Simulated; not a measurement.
Task: These are the eigenvalues of the occupied orbitals of an atom or ion with whole-number occupations (hartree). Method: scalar-relativistic Kohn-Sham, PBE, spin-polarised, spherical densities, finite nucleus; Fermi nuclear charge, rms radius of each element as measured or else 0.836 A^(1/3) + 0.57 fm; computed with a radial shooting solver on a logarithmic mesh with Libxc functionals.

1s up: -4336.301
1s down: -4336.287
2s up: -956.2876
2s down: -955.1848
2p up: -828.8084
2p down: -827.8704
3s up: -360.8842
3s down: -359.5072
3p up: -324.5615
3p down: -323.2185
3d up: -296.3895

Which element is it, and in what charge state? The configuration may be excited. Open shells, if any, are filled with parallel spins first.

Result: Z = 91, protactinium, charge +68: Pa68+ in [Ar] 3d5. The list shows which subshells hold electrons but not how many an open one holds; the 1s level, -4336.3 hartree, gives Z - s = 93.1 by -(Z - s)^2/2, which with screening and relativity narrows Z to a few neighbours, and the depths of the outer levels then fix element, charge and occupations together.

The run behind this took 0.13 s of wall time on one thread (processor not recorded).
